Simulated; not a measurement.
Program: an electronic-structure code.

input.yaml

```yaml
crystal:
  lattice:
    - [7.67918, 0.0, 0.0]
    - [0.0, 7.67918, 0.0]
    - [0.0, 0.0, 20.219735]
  atoms:
    - { symbol: H, position: [0.409392, 0.0, 0.0494566] }
    - { symbol: H, position: [0.090608, 0.0, 0.0494566] }
    - { symbol: H, position: [0.909392, 0.0, 0.0494566] }
    - { symbol: H, position: [0.590608, 0.0, 0.0494566] }
    - { symbol: H, position: [0.409392, 0.5, 0.0494566] }
    - { symbol: H, position: [0.090608, 0.5, 0.0494566] }
    - { symbol: H, position: [0.909392, 0.5, 0.0494566] }
    - { symbol: H, position: [0.590608, 0.5, 0.0494566] }
    - { symbol: Si, position: [0.25, 0.0, 0.0922613] }
    - { symbol: Si, position: [0.75, 0.0, 0.0922613] }
    - { symbol: Si, position: [0.25, 0.5, 0.0922613] }
    - { symbol: Si, position: [0.75, 0.5, 0.0922613] }
    - { symbol: Si, position: [0.25288845, 0.25012083, 0.15518977] }
    - { symbol: Si, position: [0.74856014, 0.25002238, 0.15478979] }
    - { symbol: Si, position: [0.25024103, 0.74942244, 0.16007089] }
    - { symbol: Si, position: [0.74883774, 0.75035617, 0.16096485] }
    - { symbol: Si, position: [-0.0001301, 0.24142977, 0.21630877] }
    - { symbol: Si, position: [0.50177832, 0.24867227, 0.22117483] }
    - { symbol: Si, position: [0.0011793, 0.75388909, 0.22789433] }
    - { symbol: Si, position: [0.49772852, 0.75545407, 0.22977287] }
    - { symbol: Si, position: [0.0148852, 0.01216327, 0.29150628] }
    - { symbol: Si, position: [0.48467706, 0.01387447, 0.2937257] }
    - { symbol: Si, position: [0.00150893, 0.48530908, 0.2840272] }
    - { symbol: Si, position: [0.49556367, 0.49390536, 0.29231378] }
    - { symbol: Si, position: [0.2471329, 0.06884844, 0.36654059] }
    - { symbol: Si, position: [0.75149174, 0.07971593, 0.34458719] }
    - { symbol: Si, position: [0.24421615, 0.36787197, 0.33810932] }
    - { symbol: Si, position: [0.75329603, 0.39125173, 0.3389316] }
    - { symbol: Cl, position: [0.76156142, 0.00656816, 0.44326893] }
    - { symbol: Cl, position: [0.203243, 0.51561803, 0.44507599] }
    - { symbol: Cl, position: [0.80215381, 0.50091953, 0.44708284] }
    - { symbol: B, position: [0.00350136, 0.56944494, 0.48663588] }
magnetization:
  spin_polarized: true
basis:
  ecutwfc: 420.0
kpoints:
  mp_grid: { grid: [2, 2, 1] }
hamiltonian:
  xc: lda
  pseudopotentials: { kind: paw, paw: { folder: soft_1 } }
scf:
  occupations: { method: gaussian, width: 0.05 }
  lower_state_search: "off"
  max_iter: 91
neb:
  images: 3
  f_tol: 0.05
  max_iterations: 8
  order_check: false
  constraints: [{ sites: [0, 1, 2, 3, 4, 5, 6, 7, 8, 9, 10, 11] }]
  final_atoms:
    - { symbol: H, position: [0.40939201, 0.0, 0.04945663] }
    - { symbol: H, position: [0.09060797, 0.0, 0.04945663] }
    - { symbol: H, position: [0.90939198, 0.0, 0.04945663] }
    - { symbol: H, position: [0.59060795, 0.0, 0.04945663] }
    - { symbol: H, position: [0.40939201, 0.49999998, 0.04945663] }
    - { symbol: H, position: [0.09060797, 0.49999998, 0.04945663] }
    - { symbol: H, position: [0.90939198, 0.49999998, 0.04945663] }
    - { symbol: H, position: [0.59060795, 0.49999998, 0.04945663] }
    - { symbol: Si, position: [0.24999999, 0.0, 0.09226135] }
    - { symbol: Si, position: [0.74999997, 0.0, 0.09226135] }
    - { symbol: Si, position: [0.24999999, 0.49999998, 0.09226135] }
    - { symbol: Si, position: [0.74999997, 0.49999998, 0.09226135] }
    - { symbol: Si, position: [0.24728123, 0.2501304, 0.15516314] }
    - { symbol: Si, position: [0.75163671, 0.25007962, 0.15485891] }
    - { symbol: Si, position: [0.24971856, 0.74936274, 0.16001779] }
    - { symbol: Si, position: [0.7511352, 0.75037142, 0.16103791] }
    - { symbol: Si, position: [-0.00133068, 0.24820887, 0.22120683] }
    - { symbol: Si, position: [0.50024529, 0.24149083, 0.21636859] }
    - { symbol: Si, position: [0.00244307, 0.75541924, 0.22974776] }
    - { symbol: Si, position: [0.49869494, 0.75368782, 0.22788342] }
    - { symbol: Si, position: [0.01579534, 0.01349826, 0.29388481] }
    - { symbol: Si, position: [0.48504385, 0.01192332, 0.2913994] }
    - { symbol: Si, position: [0.0048067, 0.49357405, 0.29221989] }
    - { symbol: Si, position: [0.49815248, 0.48519918, 0.28420247] }
    - { symbol: Si, position: [0.25337268, 0.06785447, 0.36675144] }
    - { symbol: Si, position: [0.74859347, 0.07934721, 0.3443758] }
    - { symbol: Si, position: [0.2556965, 0.36732253, 0.33835297] }
    - { symbol: Si, position: [0.74698767, 0.39097802, 0.33870403] }
    - { symbol: Cl, position: [0.73769099, 0.00863459, 0.44341132] }
    - { symbol: Cl, position: [0.29862535, 0.51510107, 0.44553346] }
    - { symbol: Cl, position: [0.69952327, 0.49831741, 0.44721101] }
```

Command:

```bash
$ dft run input.yaml --threads 4 --pin off --max-ram 10240MiB --backend cpu --events-out ev --progress --plain --runs-dir out
```

What happens when this is run?

The input was rejected before any iteration.

```
Error: invalid value for `neb.final_atoms`: lists 31 atoms but crystal.atoms has 32 — the final endpoint must contain the same atoms in the same order
```

The LDA path search behind this (32 atoms in its input) lasted 0.03 s of wall time on 4 threads of Arm Neoverse N1. The host was shared with other jobs. The program was a development build.
